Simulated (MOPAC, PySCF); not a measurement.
C₃H₉N, SMILES `CCCN` (C–C–C–N torsion -63°, C–C–N–H torsion 62°), neutral singlet in the gas phase. 

Cartesian coordinates (Å):
SMILES: NCCC
```xyz
13

C     -1.3893     0.5299    -0.0663
C     -0.4878    -0.6997    -0.1278
C      0.8985    -0.4791     0.4884
N      1.7483     0.5223    -0.1533
H     -0.9624     1.3681    -0.6214
H     -1.5373     0.8553     0.9669
H     -2.3719     0.3249    -0.4941
H     -0.9705    -1.5329     0.3936
H     -0.3663    -1.0175    -1.1694
H      1.4449    -1.4257     0.4880
H      0.7846    -0.1911     1.5381
H      1.3265     1.4420    -0.1085
H      1.8828     0.3034    -1.1343
```
Charge 0, multiplicity 1.

All levels are single points at this geometry (B3LYP-D3(BJ)/def2-TZVP); Pople sets use spherical d functions. Orbital energies aren't observables, and empty levels follow the basis.

PBE-D3(BJ)/def2-TZVP in PySCF gives gap (eV) = 5.52.

Question: Estimate the gap (eV) from each of these levels: B3LYP-D3(BJ)/def2-TZVP in PySCF; B3LYP/3-21G in PySCF; B3LYP/6-31G* in PySCF; SVWN5/6-31G* in PySCF; HF/3-21G in PySCF; AM1 in MOPAC; PM3 in MOPAC; PM6 in MOPAC.

Answer: 
```
level                            gap (eV)
-------------------------------  --------
B3LYP-D3(BJ)/def2-TZVP in PySCF      7.22
B3LYP/3-21G in PySCF                 8.37
B3LYP/6-31G* in PySCF                8.26
SVWN5/6-31G* in PySCF                6.20
HF/3-21G in PySCF                   16.82
AM1 in MOPAC                        13.58
PM3 in MOPAC                        12.57
PM6 in MOPAC                        13.01
```
